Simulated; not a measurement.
The numbers below are computed, except where a source is named.
Species: the caesium ion Cs3+. Configuration: [Kr] 4d8 5s2 5p6 (not the ground configuration).

Code: a radial shooting solver on a logarithmic mesh with Libxc functionals. Model: Dirac Kohn-Sham, LDA (Slater exchange, Perdew-Wang correlation), spin-unpolarised, spherical densities, point nucleus; open shells are shared between the two j in proportion to 2j + 1.

Energy parts (hartree):
| part | energy |
|---|---|
| total | -7776.7593 |
| kinetic | 8281.0535 |
| electron-nucleus | -18829.7977 |
| Hartree | 2956.4561 |
| exchange-correlation | -184.4711 |

Orbitals (lengths in bohr, moments of r in powers of bohr; <r^-3> diverges for s and p1/2; r(90%) holds 90 % of the orbital's charge):
orbital  occ.  eigenvalue (hartree)  <r^-3>  r(90%)      <r^4>      <r>  small-component weight
1s1/2       2             -1315.117       -  0.0470  2.252e-06  0.02613                4.11e-02
2s1/2       2             -207.9348       -   0.173  0.0003777   0.1118                8.85e-03
2p1/2       2             -195.8236       -   0.154  0.0002395  0.09407                8.89e-03
2p3/2       4             -182.8960    5919   0.162  0.0002916  0.09995                8.41e-03
3s1/2       2             -44.71883       -   0.440    0.01589   0.2990                2.66e-03
3p1/2       2             -39.65481       -   0.434    0.01497   0.2888                2.60e-03
3p3/2       4             -37.17458    1162   0.451    0.01740   0.3006                2.47e-03
3d3/2       4             -28.25310   188.2   0.426    0.01375   0.2712                2.36e-03
3d5/2       6             -27.72538   173.0   0.431    0.01441   0.2749                2.32e-03
4s1/2       2              -9.81029       -   0.988     0.4146   0.6878                8.12e-04
4p1/2       2              -7.97442       -    1.03     0.4930   0.7106                7.52e-04
4p3/2       4              -7.44693   248.1    1.07     0.5692   0.7369                7.10e-04
4d3/2     3.2              -4.43615   33.00    1.21     0.9059   0.8033                5.78e-04
4d5/2     4.8              -4.34526   30.10    1.22     0.9478   0.8125                5.67e-04
5s1/2       2              -2.18289       -    2.28      11.72    1.595                1.95e-04
5p1/2       2              -1.66299       -    2.55      18.18    1.766                1.60e-04
5p3/2       4              -1.57572   40.96    2.64      21.01    1.833                1.50e-04
4f5/2       0              -1.05558   3.298    1.93      6.306    1.144                2.90e-04
4f7/2       0              -1.04704   3.229    1.94      6.468    1.152                2.87e-04
6s1/2       0              -0.72956       -    4.89      250.6    3.474                5.22e-05

The highest occupied level is 5p3/2 at -42.878 eV. Summed over all electrons, <r^2> = 40.39 bohr^2, which gives a Langevin (diamagnetic) susceptibility term of -32 x 10^-6 cm^3/mol.

Cost: the calculation behind this took 0.14 s (wall time) on one thread (processor not recorded).
